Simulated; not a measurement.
Removal energies from the radon ion Rn5+, [Hg] 6p(1/2: 1, 3/2: 0), by Delta-SCF beside the eigenvalue of the level emptied. All-electron calculation, Dirac Kohn-Sham, BLYP, spin-unpolarised, spherical densities, finite nucleus; Fermi nuclear charge, rms radius of each element as measured or else 0.836 A^(1/3) + 0.57 fm. Program: a radial shooting solver on a logarithmic mesh with Libxc functionals. Sub-shells are occupied by j as written (lower j first in brackets).

[
 {"removed from": "6p1/2", "final configuration": "[Hg]", "Delta-SCF (eV)": "65.080", "-eigenvalue (eV)": "59.220"},
 {"removed from": "6s1/2", "final configuration": "[Xe] 4f14 5d10 6s1 6p(1/2: 1, 3/2: 0)", "Delta-SCF (eV)": "79.221", "-eigenvalue (eV)": "72.786"},
 {"removed from": "5d5/2", "final configuration": "[Xe] 4f14 5d(3/2: 4, 5/2: 5) 6s2 6p(1/2: 1, 3/2: 0)", "Delta-SCF (eV)": "108.65", "-eigenvalue (eV)": "99.303"},
 {"removed from": "5d3/2", "final configuration": "[Xe] 4f14 5d(3/2: 3, 5/2: 6) 6s2 6p(1/2: 1, 3/2: 0)", "Delta-SCF (eV)": "113.38", "-eigenvalue (eV)": "103.84"}
]

Timing: 5 timed runs behind this took 0.11 to 0.12 s of wall time each (median 0.12 s), on one thread (processor not recorded).
